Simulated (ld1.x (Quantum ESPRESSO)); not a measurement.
## LDA (PZ) ultrasoft dataset for B, scalar-relativistic all-electron reference.

ld1.x (Quantum ESPRESSO) 7.5 was run on this input:

```
&input
   title='B', zed=5., rel=1, dft='PZ', iswitch=3,
   config='[He] 2s2 2p0',
   nld=2, rlderiv=4.10, eminld=-3.0, emaxld=5.0, deld=0.02
 /
 &inputp
   pseudotype=3, tm=.true., lloc=-2, rcloc=1.50,
   nlcc=.false.,
   file_pseudopw='B.UPF', file_wfcaegen='ae.wfc', file_wfcncgen='nc.wfc', file_beta='beta', file_chi='chi', file_wfcusgen='us.wfc'
 /
4
2S  1  0   2.00   0.00  1.40  1.50  0.0
2S  1  0   0.00  -0.15  1.40  1.50  0.0
2P  2  1   0.00   0.00  3.25  3.80  0.0
2P  2  1   0.00  -0.55  3.25  3.80  0.0
 &test
   configts(1)='2s2 2p0'
 /
```

Command:

```bash
ld1.x < B.in > B.out
```

The program printed (shortened: banner, matrices, multipoles, cross overlaps and the repeated all-electron block are left out):

```
Program LD1 v.7.5
     --------------------------- All-electron run ----------------------------

     B
     scalar relativistic calculation

     atomic number is  5.00
     dft =PZ   lsd =0 sic =0 latt =0  beta=0.20 tr2=1.0E-14
     Exchange-correlation= PZ
                           (   1   1   0   0   0   0   0)
     mesh =1059 r(mesh) = 101.04461 a.u. xmin = -7.00 dx = 0.01250
     1 Ry =  13.60569312 eV, c = 137.03599908

     n l     nl                  e(Ry)          e(Ha)          e(eV)
     1 0     1S 1( 2.00)       -14.0911        -7.0455      -191.7191
     2 0     2S 1( 2.00)        -1.4271        -0.7136       -19.4173
     2 1     2P 1( 0.00)        -0.9893        -0.4947       -13.4607

     final scf error:  2.3E-17 reached in  16 iterations

     Etot =     -48.089125 Ry,     -24.044563 Ha,    -654.285884 eV

     Ekin =      47.796638 Ry,      23.898319 Ha,     650.306392 eV
     Encl =    -108.479160 Ry,     -54.239580 Ha,   -1475.934167 eV
     Eh   =      19.122224 Ry,       9.561112 Ha,     260.171118 eV
     Exc  =      -6.528828 Ry,      -3.264414 Ha,     -88.829227 eV

     normalization and overlap integrals

     s(1S/1S) =  1.000000  <r> =   0.3319  <r2> =    0.1496  r(max) =   0.2129
     s(2S/2S) =  1.000000  <r> =   1.7874  <r2> =    3.7880  r(max) =   1.4413
     s(2P/2P) =  1.000000  <r> =   1.8323  <r2> =    4.1594  r(max) =   1.3883

     ------------------------ End of All-electron run ------------------------

     --------------------- Generating US pseudopotential ---------------------

      Generating local potential from pseudized AE potential:
      Matching radius rcloc =   1.5000
      Enforcing V''(0)=0 (lloc=-2)

      Local pseudo, rcloc= 1.515 Estimated cut-off energy=    12.68 Ry

      Wfc   2S  rcut= 1.406  Using Troullier-Martins method
      Wfc-us  2S rcutus= 1.515  Estimated cut-off energy=    19.56 Ry

      Wfc   2S  rcut= 1.406  Using Troullier-Martins method
      Wfc-us  2S rcutus= 1.515  Estimated cut-off energy=    22.26 Ry

      Wfc   2P  rcut= 3.289  Using Troullier-Martins method
      Wfc-us  2P rcutus= 3.821  Estimated cut-off energy=     5.85 Ry

      Wfc   2P  rcut= 3.289  Using Troullier-Martins method
      Wfc-us  2P rcutus= 3.821  Estimated cut-off energy=    11.02 Ry

     ------------------- End of pseudopotential generation -------------------

     Computing logarithmic derivative in   4.09322
     Computing logarithmic derivative in   4.09322
     Computing the partial wave expansion
     R is outside the sphere for l=    0 j= 0.00
     R is outside the sphere for l=    0 j= 0.00
     R is outside the sphere for l=    1 j= 0.00
     R is outside the sphere for l=    1 j= 0.00

     ---------------------- Testing the pseudopotential ----------------------

     B
     scalar relativistic calculation

     atomic number is  5.00   valence charge is  3.00
     dft =PZ   lsd =0 sic =0 latt =0  beta=0.20 tr2=1.0E-14
     mesh =1059 r(mesh) = 101.04461 xmin = -7.00 dx = 0.01250

     n l     nl             e AE (Ry)        e PS (Ry)    De AE-PS (Ry)
     1 0     2S   1( 2.00)       -1.42714       -1.42715        0.00000
     2 1     2P   1( 0.00)       -0.98934       -0.98934        0.00000

     eps = 4.7E-16  iter =  3

     Etot =     -48.089125 Ry,     -24.044563 Ha,    -654.285884 eV
     Etotps =    -4.557074 Ry,      -2.278537 Ha,     -62.002154 eV

     Ekin =       1.405402 Ry,       0.702701 Ha,      19.121468 eV
     Encl =      -7.454593 Ry,      -3.727296 Ha,    -101.424901 eV
     Ehrt =       2.018636 Ry,       1.009318 Ha,      27.464946 eV
     Ecxc =      -1.041404 Ry,      -0.520702 Ha,     -14.169025 eV
     Epseu=       0.514884 Ry,       0.257442 Ha,       7.005359 eV

     ---------------------- End of pseudopotential test ----------------------
```

The ghost test of this file was not conclusive. Its overlap operator is not positive definite in a basis up to 400 Ry (lowest eigenvalue p -1.19), so the file is unfit for use: the generalised eigenproblem breaks down once the basis is large enough, and its test numbers describe a broken file.

Generation and configuration tests took about 2.5 s on one core of a shared server CPU.
